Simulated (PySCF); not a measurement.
## Spin states and ions at one geometry of Bi(CH3)(OH)2

PySCF 2.14.0, RKS PBE, Bi def2-SVP with ECP60, C def2-SVP, H def2-SVP, O def2-SVP; non-relativistic Hamiltonian with scalar-relativistic core potentials where named; density fitting; no spin-orbit coupling; singlets restricted, open shells unrestricted. The geometry is relaxed for charge 0, singlet, vacuum:

```xyz
9

Bi   -0.0318   -0.1194    0.2191
C     1.9790   -0.0550   -0.8268
H     1.9338   -0.8427   -1.6027
H     2.0448    0.9491   -1.2878
H     2.8174   -0.2306   -0.1258
O    -0.5561    1.7010   -0.7695
H    -1.4598    1.9464   -0.4877
O    -0.6968   -1.5499   -1.2236
H    -1.6139   -1.8024   -0.9961
```

Energies count from the relaxed state; an electron taken off or put on is at rest in vacuum. Charges and spins are Mulliken's.

**Question.** Order these states by energy, lowest first.
A. charge -1, doublet, vacuum
B. charge +1, doublet, vacuum
C. charge 0, singlet, vacuum
D. charge 0, triplet, vacuum

**Answer.** C (0.00 eV), A (1.19 eV), D (4.01 eV), B (8.72 eV).

**Question.** How do charge and spin on the first atom follow?

**Answer.** 
| state | spin squared | charge on Bi1 (e) | spin on Bi1 (e) | dipole about the centre of mass (D) |
| --- | --- | --- | --- | --- |
| charge 0, singlet, vacuum | 0.00 | 0.69 | 0.00 | 3.31 |
| charge 0, triplet, vacuum | 2.00 | 0.42 | 1.02 | 1.91 |
| charge +1, doublet, vacuum | 0.75 | 1.02 | 0.20 | 1.54 |
| charge -1, doublet, vacuum | 0.75 | 0.10 | 0.75 | 3.43 |

With an electron taken off (doublet) the charges change, summed by element, by Bi +0.33 e, C +0.04 e, H +0.35 e, O +0.28 e. The vertical ionisation energy is 8.72 eV, against −ε(HOMO) = 5.69 eV of the relaxed state. The level lies 3.0 eV too high, as is usual for semilocal functionals and global hybrids, which keep a self-interaction error.

With an electron put on (doublet) the charges change, summed by element, by Bi -0.59 e, C +0.06 e, H -0.38 e, O -0.08 e. The vertical electron affinity is -1.19 eV, against −ε(LUMO) = 1.47 eV of the relaxed state. The basis has no diffuse functions, which an added electron needs. The added electron's level lies above zero.

Open shells may have lower solutions than those found.

Time and hardware: 5 timed runs behind this (inputs of 9 atoms) took 3.2 to 71 s of wall time each (median 5.4 s), on 2 threads of Arm Neoverse V1. The hosts were shared with other jobs, which can slow a run.
